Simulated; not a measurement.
The dubnium ion Db3+, configuration [Rn] 5f14 6d2 (the NIST ground configuration).

Calculated with a radial shooting solver on a logarithmic mesh with Libxc functionals: scalar-relativistic Kohn-Sham, r2SCAN, spin-polarised, spherical densities, finite nucleus; open shells are filled with parallel spins first (spin-orbit coupling, left out, can overturn this in heavy ions); meta-GGA in the generalised Kohn-Sham scheme; Fermi nuclear charge, rms radius 5.96 fm (estimated from 0.836 A^(1/3) + 0.57 fm).

Energy parts (Ry):
total: -78902.7905
kinetic: 99319.5083
electron-nucleus: -205517.2663
Hartree: 28500.0225
exchange-correlation: -1205.0550

Orbitals (lengths in bohr, moments of r in powers of bohr; r(max) is where P^2 peaks):
\begin{tabular}{lrrrrr}
orbital & occ. & eigenvalue (Ry) & r(max) & <r^2> & <r> \\ \hline
1s up & 1 & -11893.73 & 0.006211 & 0.0001756 & 0.01105 \\
1s down & 1 & -11893.73 & 0.006211 & 0.0001756 & 0.01105 \\
2s up & 1 & -2352.018 & 0.03878 & 0.002574 & 0.04633 \\
2s down & 1 & -2352.013 & 0.03878 & 0.002574 & 0.04633 \\
2p up & 3 & -1843.564 & 0.03476 & 0.002515 & 0.04520 \\
2p down & 3 & -1843.560 & 0.03476 & 0.002515 & 0.04520 \\
3s up & 1 & -621.0096 & 0.1111 & 0.01659 & 0.1202 \\
3s down & 1 & -621.0099 & 0.1111 & 0.01659 & 0.1202 \\
3p up & 3 & -483.5208 & 0.1175 & 0.01900 & 0.1278 \\
3p down & 3 & -483.5210 & 0.1175 & 0.01900 & 0.1278 \\
3d up & 5 & -387.9609 & 0.09694 & 0.01608 & 0.1173 \\
3d down & 5 & -387.9588 & 0.09694 & 0.01608 & 0.1173 \\
4s up & 1 & -172.4267 & 0.2463 & 0.07460 & 0.2571 \\
4s down & 1 & -172.4242 & 0.2463 & 0.07460 & 0.2571 \\
4p up & 3 & -127.6946 & 0.2700 & 0.09102 & 0.2832 \\
4p down & 3 & -127.6929 & 0.2700 & 0.09102 & 0.2832 \\
4d up & 5 & -91.09811 & 0.2725 & 0.09830 & 0.2925 \\
4d down & 5 & -91.09554 & 0.2725 & 0.09830 & 0.2925 \\
4f up & 7 & -55.36792 & 0.2319 & 0.09110 & 0.2806 \\
4f down & 7 & -55.36542 & 0.2319 & 0.09109 & 0.2806 \\
5s up & 1 & -42.91886 & 0.4975 & 0.2990 & 0.5173 \\
5s down & 1 & -42.91008 & 0.4975 & 0.2991 & 0.5173 \\
5p up & 3 & -28.45568 & 0.5610 & 0.3910 & 0.5904 \\
5p down & 3 & -28.44952 & 0.5610 & 0.3911 & 0.5905 \\
5d up & 5 & -15.57397 & 0.6208 & 0.5170 & 0.6751 \\
5d down & 5 & -15.57001 & 0.6209 & 0.5169 & 0.6750 \\
5f up & 7 & -3.76190 & 0.7204 & 0.9600 & 0.8972 \\
5f down & 7 & -3.74121 & 0.7200 & 0.9418 & 0.8902 \\
6s up & 1 & -8.28451 & 1.026 & 1.390 & 1.116 \\
6s down & 1 & -8.24868 & 1.024 & 1.374 & 1.110 \\
6p up & 3 & -4.80185 & 1.251 & 2.206 & 1.402 \\
6p down & 3 & -4.70751 & 1.243 & 2.156 & 1.387 \\
6d up & 2 & -2.05303 & 1.713 & 4.747 & 2.041 \\
6d down & 0 & -1.88631 & 1.684 & 4.717 & 2.030 \\
7s up & 0 & -2.10142 & 2.401 & 7.640 & 2.621 \\
7s down & 0 & -1.91985 & 2.413 & 7.894 & 2.662 \\
7p up & 0 & -1.39999 & 3.136 & 12.88 & 3.406 \\
\end{tabular}

The highest occupied level is 6d up at -27.933 eV. The configuration is held as typed, so some empty levels lie below it. The electron density at the nucleus is 2.136e+07 e/bohr^3 (large components only). Summed over all electrons, <r^2> = 50.05 bohr^2, which gives a Langevin (diamagnetic) susceptibility term of -39.6 x 10^-6 cm^3/mol. Spin moment in Bohr magnetons: 2.

Cost: the run behind this took 0.47 s on one thread (processor not recorded).
